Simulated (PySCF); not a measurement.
Geometry (Å), atoms numbered from 1 in this order:
```xyz
23

Ti   -0.0036    0.0008   -0.0020
S    -0.1387   -0.0275    2.5692
C    -1.3218   -1.3813    2.7291
C    -1.2153    1.4065    2.7702
H    -2.1363   -1.2280    2.0083
H    -1.6900   -1.4338    3.7626
H    -0.7783   -2.2978    2.4675
H    -2.0407    1.3366    2.0487
H    -1.5793    1.4589    3.8056
H    -0.6054    2.2872    2.5319
S     0.1229   -0.0007   -2.5781
C     1.2356   -1.4116   -2.7523
C     1.2728    1.3799   -2.7536
H     2.0558   -1.3082   -2.0289
H     1.6031   -1.4710   -3.7857
H     0.6462   -2.3028   -2.5027
H     2.0904    1.2551   -2.0308
H     1.6411    1.4303   -3.7872
H     0.7074    2.2868   -2.5032
F     1.7985   -0.0090   -0.0586
F    -1.8047    0.0181    0.0175
F     0.0117    1.7972    0.0360
F    -0.0142   -1.7961    0.0147
```

- geometry: PBE0-D3(BJ)/def2-SVP
- σ from GIAO-B3LYP/pcSseg-1 (pcSseg-2 on Ti)
- run in PySCF
- fast rotation and ring inversion assumed for equivalent nuclei, isolated molecule, non-relativistic Hamiltonian, one conformer

Referencing at the same level of theory: ¹³C and ¹H against TMS; ⁴⁹Ti against TiCl4; ³³S against CS2; ¹⁹F vs CFCl3.

| atoms | nucleus | count | δ (ppm) |
| --- | --- | --- | --- |
| Ti1 | ⁴⁹Ti | 1 | -907 |
| F20/F21/F22/F23 | ¹⁹F | 4 | 244.6 |
| H5/H6/H7/H8/H9/H10/H14/H15/H16/H17/H18/H19 | ¹H | 12 | ? |
| C3/C4/C12/C13 | ¹³C | 4 | ? |
| S2/S11 | ³³S | 2 | -13 |

Q: Estimate the values marked ?.

A: 
- C3/C4/C12/C13: 27.5 ppm, carbon bonded to S, 3 H
- H5/H6/H7/H8/H9/H10/H14/H15/H16/H17/H18/H19: 2.42 ppm, hydrogen on a carbon bonded to S

Shifts are as computed, not scaled to solution data. Of 1313 compounds with measured shifts, 239 miss one by over three times the rms of a fit or turn the order of signals round; such compounds aren't used in these exercises. Unscaled 19F shifts against computed CFCl3 carry errors that often reach 10 to 50 ppm.

Timing: the B3LYP/pcSseg-1 Ti:pcSseg-2 NMR shielding run behind this (23 atoms in its input) took 2.4 min of wall time on 2 threads of Intel Xeon Platinum 8259CL, with a peak memory of 2.5 GiB. The host was shared with other jobs, which can slow a run.
